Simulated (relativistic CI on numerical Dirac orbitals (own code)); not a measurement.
## One change at a time: Cn86+

Base calculation: Dirac-Coulomb-Breit CI, orbitals from a KLI potential per configuration, a model potential for QED, unscaled Slater integrals.

CI space (outside the closed core [Ne]): 3s2 3p6 3d8, 3s2 3p5 3d9, 3s2 3p4 3d10, 3s 3p6 3d9, 3p6 3d10, 3s2 3p6 3d7 4s, 3s 3p5 3d10, 3s2 3p6 3d7 4p, 3s2 3p6 3d7 4d, 3s2 3p4 3d9 4s, 3s2 3p5 3d8 4s, 3s2 3p6 3d7 4f, 3s2 3p6 3d6 4s2, 3s2 3p4 3d9 4p, 3s2 3p5 3d8 4p, 3s2 3p6 3d6 4s 4p. Levels of other configurations are missing.

Variants: (1) one mean potential for all configurations. Shifts of the energy above 3s2 3p6 3d8 3F_4, in eV, for the lowest level and the first level of each name with at least 55 % of one term (blank where a level changes its place among those of its configuration and J or its character, or is not in the variant):

```
              Level     Base   Δ(1)
   3s2 3p6 3d8 3F_4     0.00   0.00
   3s2 3p6 3d8 1S_0    54.38  -0.01
   3s2 3p6 3d8 3F_3   477.35   0.00
   3s2 3p6 3d8 1G_4   499.85   0.00
   3s2 3p6 3d8 3P_1   505.36   0.00
   3s2 3p6 3d8 3F_2   966.97  +0.01
   3s2 3p6 3d8 3P_0  1010.45   0.00
  3s2 3p5 3d9 3F°_4  1117.83  -1.05
  3s2 3p5 3d9 3D°_3  1162.98  -1.05
  3s2 3p5 3d9 1P°_1  1182.95  -1.05
  3s2 3p5 3d9 3P°_0  1635.94  -1.04
  3s2 3p4 3d10 3P_2  2293.12  -1.77
  3s2 3p4 3d10 1S_0  2329.62  -1.76
  3s2 3p5 3d9 3F°_2  4360.61  -1.04
    3s 3p6 3d9 3D_3  4368.99  -1.08
    3s 3p6 3d9 1D_2  4392.26  -1.08
3s2 3p6 3d7 4s 5F_4  4570.90  -1.41
3s2 3p6 3d7 4s 3H_6  4591.75  -1.45
3s2 3p6 3d7 4s 1H_5  4596.23  -1.43
3s2 3p6 3d7 4s 3P_0  4599.92  -1.49
3s2 3p6 3d7 4s 3F_2  4617.96  -1.59
```

At this charge energies of transitions that change n are usually good to better than 1 %, and those within a shell (Δn = 0) to a few per cent.

Ionisation energy from the two ground configurations alone: base 12696.9 eV.

LS names give the leading component of a level, which can be under half, so a name can repeat, a term be missing and a line seem to break the LS rules.

Run times: of two timed runs behind this, the shorter took 2.6 s of wall time and the longer 2.9 s, on one thread (processor not recorded).
